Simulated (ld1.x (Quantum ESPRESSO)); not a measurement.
Logarithmic derivatives: Nb (Z = 41), TM

Nb, norm-conserving Troullier–Martins (Kleinman–Bylander form), made with ld1.x (Quantum ESPRESSO) 7.5 (PBEsol, scalar-relativistic). Core [Ar] 3d10, reference 4s2 4p6 4d4 5s1 5p0. Waves: 4s (bound): rc 1.10 bohr; 4p (bound): rc 2.05 bohr; 4d (bound): rc 2.70 bohr. Local part: all-electron potential smoothed inside 2.60 bohr (lloc = -2). Core correction: a·sin(br)/r model core inside 1.00 bohr.

Occupied shells without a wave of their own: 5s. They enter only through the test configuration that unscreens the potential, and ld1.x also counts them in the model core charge.

The phase is arctan(r·u′/u) with u = r·R(r), unwrapped; energies in Ry, scanned from -6 to 5 Ry. A pole is an energy at which the radial function vanishes at the test radius. The pseudo phase is shifted by a multiple of π to meet the all-electron one at the reference energy, and phase errors are pseudo minus all-electron; the curves can meet again beyond the range given. Levels narrower than the energy grid can be missing from the lists of poles.

| channel | radius (bohr) | reference energy (Ry) | poles, all-electron | poles, pseudo | unbroken range about the reference energy with phases within 0.05 rad | phase error 1 Ry above the reference energy (rad) |
| --- | --- | --- | --- | --- | --- | --- |
| s | 2.94 | -4.29 | -4.27, 1.79 | -4.27, 2.18 | below -0.9 | +0.001 |
| p | 2.94 | -2.54 | -2.48, 2.83 | -2.48, 3.36 | below -0.2 | +0.005 |
| d | 2.94 | -0.22 | 0.17, 4.79 | 0.18 | below 1.3 | +0.017 |

The potential misses its own reference levels by up to 0.5 eV. ld1.x takes every shell without a wave as core, so the model core holds the 5s electrons as well and exchange and correlation see them twice. This cancels in the reference configuration, but the file is broken for other ones, and its errors say nothing about a proper core correction.

Phases in the s channel:

| E (Ry) | all-electron | pseudo |
| --- | --- | --- |
| -6.00 | 1.420 | 1.420 |
| -5.74 | 1.415 | 1.416 |
| -5.48 | 1.410 | 1.411 |
| -5.22 | 1.405 | 1.405 |
| -4.96 | 1.397 | 1.397 |
| -4.70 | 1.386 | 1.387 |
| -4.44 | 1.353 | 1.353 |
| -4.18 | -1.708 | -1.707 |
| -3.92 | -1.746 | -1.745 |
| -3.66 | -1.760 | -1.759 |
| -3.40 | -1.772 | -1.771 |
| -3.14 | -1.785 | -1.783 |
| -2.88 | -1.798 | -1.796 |
| -2.62 | -1.814 | -1.811 |
| -2.36 | -1.833 | -1.829 |
| -2.10 | -1.856 | -1.851 |
| -1.84 | -1.886 | -1.878 |
| -1.58 | -1.925 | -1.913 |
| -1.32 | -1.980 | -1.960 |
| -1.06 | -2.062 | -2.027 |
| -0.80 | -2.199 | -2.132 |
| -0.54 | -2.458 | -2.313 |
| -0.28 | -2.987 | -2.659 |
| -0.02 | -3.709 | -3.275 |
| 0.24 | -4.163 | -3.885 |
| 0.50 | -4.385 | -4.225 |
| 0.76 | -4.508 | -4.403 |
| 1.02 | -4.585 | -4.509 |
| 1.28 | -4.639 | -4.578 |
| 1.54 | -4.680 | -4.628 |
| 1.80 | -4.713 | -4.667 |
| 2.06 | -4.742 | -4.699 |
| 2.32 | -4.769 | -4.727 |
| 2.58 | -4.794 | -4.753 |
| 2.84 | -4.821 | -4.777 |
| 3.10 | -4.849 | -4.803 |
| 3.36 | -4.882 | -4.830 |
| 3.62 | -4.921 | -4.862 |
| 3.88 | -4.973 | -4.902 |
| 4.14 | -5.046 | -4.957 |
| 4.40 | -5.161 | -5.039 |
| 4.66 | -5.368 | -5.185 |
| 4.92 | -5.797 | -5.511 |

Run time: the calculation behind this took 1.6 s (wall time) on one thread (processor not recorded).
